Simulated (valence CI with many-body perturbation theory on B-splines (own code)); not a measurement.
Mc33+: electric-dipole lines

Method: relativistic CI+MBPT: four valence electrons over a frozen Dirac-Fock core [Xe] 4f14 5d10, radial functions for each j: 8 s, 8 p, 9 d, 9 f, 6 g, 3 h, 2 i, with the one-electron correlation potential Σ1, the two-electron term Σ2, the three-electron term Σ3, Breit, model QED; selected CI, second order for the rest, scaled by the run's own slope (own B-spline code, finite nucleus).

The last digits are not significant, and no measured levels were compared; by estimate large intervals hold to a few tenths of a per cent, small ones and those within an open d or f shell to about a per cent. Core correlation moves these levels by up to 15000 cm⁻¹, and in measured spectra 5 to 20 % of such shifts remained as error; rates that hang on mixing are uncertain with them. The start configuration was taken from a lighter ion of the sequence.

Lines 51 to 100 of 122 in falling wavelength, among levels below 231250 cm⁻¹, chosen from the strongest by gf and those to the six lowest levels. Wavelengths and rates use the calculated energies. Electric multipoles are in the length gauge, E1 and E2 with the static RPA response of the core. Weak lines are less certain than strong ones. Lines between different terms over intervals too small for the method are left out, as are lines whose strength nearly cancels. The highest levels of a list are the least certain.

Levels are named by their leading jj configuration (3d3/2^4 stands for four electrons in 3d with j = 3/2), which in mixed levels can hold well under half, so a name can repeat and another be missing. Letters in brackets count levels of one name in rising energy.

| λ vac (nm) | Upper | Lower | A (s⁻¹) | S (a.u.) |
| --- | --- | --- | --- | --- |
| 151.8 | (5f5/2^3 6s) J=2 [a] | (5f5/2^3 5f7/2) J=3 [b] | 2.41e+03 | 2.08e-05 |
| 150.0 | (5f5/2^2 5f7/2^2) J=4 [d] | (5f5/2^3 6s) J=5 | 4.20e+03 | 6.29e-05 |
| 147.6 | (5f5/2^2 5f7/2^2) J=4 [c] | (5f5/2^3 6s) J=4 | 4.43e+02 | 6.33e-06 |
| 146.7 | (5f5/2^2 5f7/2 6s) J=4 | (5f5/2^3 5f7/2) J=3 [c] | 2.32e+03 | 3.25e-05 |
| 146.3 | (5f5/2^3 6s) J=2 [a] | (5f5/2^3 5f7/2) J=2 [a] | 1.59e+03 | 1.23e-05 |
| 145.3 | (5f5/2^2 5f7/2 6s) J=4 | (5f5/2^3 5f7/2) J=5 [c] | 6.44e+03 | 8.78e-05 |
| 144.5 | (5f5/2^3 6s) J=2 [a] | (5f5/2^3 5f7/2) J=3 [a] | 7.60e+02 | 5.65e-06 |
| 144.2 | (5f5/2^3 6s) J=5 | (5f5/2^3 5f7/2) J=5 [a] | 6.45e+02 | 1.05e-05 |
| 142.3 | (5f5/2^2 5f7/2^2) J=6 [d] | (5f5/2^3 6s) J=5 | 1.23e+03 | 2.27e-05 |
| 142.1 | (5f5/2^2 5f7/2^2) J=5 [c] | (5f5/2^3 6s) J=5 | 4.04e+03 | 6.29e-05 |
| 140.8 | (5f5/2^3 6s) J=1 | (5f5/2^3 5f7/2) J=1 [a] | 9.75e+02 | 4.03e-06 |
| 137.5 | (5f5/2^2 5f7/2 6s) J=2 | (5f5/2^3 5f7/2) J=3 [c] | 8.53e+02 | 5.47e-06 |
| 135.6 | (5f5/2^2 5f7/2 6s) J=3 | (5f5/2^3 5f7/2) J=2 [c] | 1.22e+04 | 1.05e-04 |
| 132.8 | (5f5/2^2 5f7/2 6s) J=5 [b] | (5f5/2^3 5f7/2) J=5 [c] | 7.22e+03 | 9.19e-05 |
| 130.7 | (5f5/2^3 6s) J=2 [a] | (5f5/2^3 5f7/2) J=1 [a] | 2.61e+03 | 1.43e-05 |
| 129.3 | (5f5/2^2 5f7/2^2) J=4 [e] | (5f5/2^3 6s) J=5 | 9.82e+03 | 9.43e-05 |
| 125.0 | (5f5/2^2 5f7/2^2) J=4 [d] | (5f5/2^3 6s) J=4 | 1.32e+03 | 1.15e-05 |
| 124.4 | (5f5/2^2 5f7/2 6s) J=4 | (5f5/2^3 5f7/2) J=4 [c] | 3.48e+03 | 2.98e-05 |
| 123.8 | (5f5/2^3 6s) J=2 [b] | (5f5/2^3 5f7/2) J=2 [a] | 2.24e+03 | 1.05e-05 |
| 122.5 | (5f5/2^3 6s) J=2 [b] | (5f5/2^3 5f7/2) J=3 [a] | 1.73e+03 | 7.85e-06 |
| 120.6 | (5f5/2^2 5f7/2 6s) J=5 [b] | (5f5/2^3 5f7/2) J=6 [b] | 3.55e+03 | 3.37e-05 |
| 119.5 | (5f5/2^2 5f7/2^2) J=5 [c] | (5f5/2^3 6s) J=4 | 3.02e+03 | 2.79e-05 |
| 116.7 | (5f5/2^2 5f7/2 6s) J=5 [a] | (5f5/2^3 5f7/2) J=4 [b] | 7.31e+02 | 6.30e-06 |
| 116.5 | (5f5/2^2 5f7/2 6s) J=3 | (5f5/2^3 5f7/2) J=4 [c] | 4.19e+03 | 2.29e-05 |
| 115.2 | (5f5/2^2 5f7/2 6s) J=5 [b] | (5f5/2^3 5f7/2) J=4 [c] | 1.58e+04 | 1.31e-04 |
| 113.1 | (5f5/2^3 6s) J=1 | (5f5/2^4) J=0 | 2.10e+03 | 4.50e-06 |
| 112.5 | (5f5/2^3 6s) J=3 | (5f5/2^3 5f7/2) J=2 [a] | 1.23e+03 | 6.05e-06 |
| 112.4 | (5f5/2^3 6s) J=2 [b] | (5f5/2^3 5f7/2) J=1 [a] | 8.36e+03 | 2.93e-05 |
| 111.4 | (5f5/2^3 6s) J=3 | (5f5/2^3 5f7/2) J=3 [a] | 2.71e+03 | 1.29e-05 |
| 110.3 | (5f5/2^2 5f7/2^2) J=4 [e] | (5f5/2^3 6s) J=4 | 4.16e+03 | 2.48e-05 |
| 109.8 | (5f5/2^2 5f7/2^2) J=3 [d] | (5f5/2^3 6s) J=4 | 1.89e+03 | 8.67e-06 |
| 105.7 | (5f5/2^2 5f7/2 6s) J=2 | (5f5/2^3 5f7/2) J=1 [b] | 1.59e+04 | 4.63e-05 |
| 104.4 | (5f5/2^2 5f7/2 6s) J=6 | (5f5/2^3 5f7/2) J=5 [b] | 2.43e+03 | 1.78e-05 |
| 102.7 | (5f5/2^2 5f7/2 6s) J=5 [a] | (5f5/2^3 5f7/2) J=5 [b] | 2.95e+03 | 1.74e-05 |
| 101.1 | (5f5/2^2 5f7/2 6s) J=4 | (5f5/2^3 5f7/2) J=4 [b] | 6.89e+02 | 3.16e-06 |
| 99.06 | (5f5/2^3 6s) J=3 | (5f5/2^3 5f7/2) J=4 [a] | 4.76e+02 | 1.60e-06 |
| 95.81 | (5f5/2^2 5f7/2 6s) J=3 | (5f5/2^3 5f7/2) J=4 [b] | 1.21e+04 | 3.67e-05 |
| 94.90 | (5f5/2^2 5f7/2 6s) J=5 [b] | (5f5/2^3 5f7/2) J=4 [b] | 9.40e+03 | 4.36e-05 |
| 90.44 | (5f5/2^2 5f7/2 6s) J=4 | (5f5/2^3 5f7/2) J=5 [b] | 4.01e+04 | 1.32e-04 |
| 87.99 | (5f5/2^2 5f7/2 6s) J=6 | (5f5/2^3 5f7/2) J=7 | 1.65e+03 | 7.21e-06 |
| 85.44 | (5f5/2^2 5f7/2 6s) J=5 [b] | (5f5/2^3 5f7/2) J=5 [b] | 1.39e+04 | 4.69e-05 |
| 83.66 | (5f5/2^2 5f7/2 6s) J=5 [a] | (5f5/2^3 5f7/2) J=6 [a] | 8.06e+03 | 2.56e-05 |
| 80.66 | (5f5/2^2 5f7/2 6s) J=2 | (5f5/2^3 5f7/2) J=2 [b] | 1.05e+04 | 1.36e-05 |
| 80.10 | (5f5/2^3 6s) J=4 | (5f5/2^4) J=4 | 2.12e+04 | 4.84e-05 |
| 80.07 | (5f5/2^2 5f7/2 6s) J=3 | (5f5/2^3 5f7/2) J=2 [b] | 6.09e+03 | 1.08e-05 |
| 78.49 | (5f5/2^2 5f7/2 6s) J=5 [a] | (5f5/2^3 5f7/2) J=4 [a] | 2.13e+03 | 5.60e-06 |
| 77.28 | (5f5/2^2 5f7/2 6s) J=4 | (5f5/2^3 5f7/2) J=3 [a] | 6.56e+03 | 1.35e-05 |
| 76.55 | (5f5/2^2 5f7/2 6s) J=2 | (5f5/2^3 5f7/2) J=3 [b] | 7.10e+04 | 7.86e-05 |
| 76.01 | (5f5/2^2 5f7/2 6s) J=3 | (5f5/2^3 5f7/2) J=3 [b] | 7.00e+04 | 1.06e-04 |
| 75.13 | (5f5/2^2 5f7/2 6s) J=2 | (5f5/2^3 5f7/2) J=2 [a] | 4.31e+04 | 4.52e-05 |

Time and hardware: the calculation behind this took 7.1 min of wall time on one thread of Intel Xeon at 2.3 GHz. The host was shared with other jobs.
